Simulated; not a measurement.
Species: Cm82+. Configuration: [Ne] 3s2 3p2. Calculated with a radial shooting solver on a logarithmic mesh with Libxc functionals: scalar-relativistic Kohn-Sham, r2SCAN, spin-polarised, spherical densities, finite nucleus; open shells are filled with parallel spins first (spin-orbit coupling, left out, can overturn this in heavy ions); meta-GGA in the generalised Kohn-Sham scheme; Fermi nuclear charge, rms radius 5.8153 fm.

Radial electron density D(r) = 4 pi r^2 rho(r):

```
   r/bohr * D(r) (the largest magnitude, 165, reaches the edge; | marks zero)
 0.001097 |         *
 0.001227 |           *
 0.001362 |            *
 0.001511 |              *
  0.00169 |                *
 0.001875 |                  *
 0.002081 |                    *
 0.002327 |                       *
 0.002582 |                         *
 0.002865 |                            *
 0.003205 |                               *
 0.003556 |                                 *
 0.003946 |                                    *
 0.004413 |                                      *
 0.004897 |                                        *
 0.005434 |                                          *
 0.006078 |                                            *
 0.006744 |                                             *
 0.007483 |                                             *
  0.00837 |                                             *
 0.009287 |                                            *
  0.01031 |                                           *
  0.01153 |                                         *
  0.01279 |                                        *
  0.01419 |                                      *
  0.01587 |                                     *
  0.01761 |                                     *
  0.01954 |                                     *
  0.02186 |                                       *
  0.02426 |                                          *
  0.02691 |                                              *
   0.0301 |                                                 *
   0.0334 |                                                    *
  0.03706 |                                                      *
  0.04146 |                                                     *
    0.046 |                                                   *
  0.05104 |                                             *
  0.05709 |                                      *
  0.06335 |                               *
  0.07029 |                         *
  0.07862 |                   *
  0.08724 |                *
   0.0968 |               *
   0.1083 |              *
   0.1201 |              *
   0.1333 |            *
   0.1491 |          *
   0.1654 |       *
   0.1836 |    *
   0.2053 |  *
   0.2278 |*
   0.2528 |*
   0.2828 *
   0.3138 *
   0.3482 *
   0.3894 *
   0.4321 *
```

D(r) has 2 maxima, at r = 0.00766, 0.0383 bohr, and minima at 0.0173 bohr, inside which lie 1.92 electrons.

Cost: the run behind this took 0.13 s of wall time on one thread (processor not recorded).
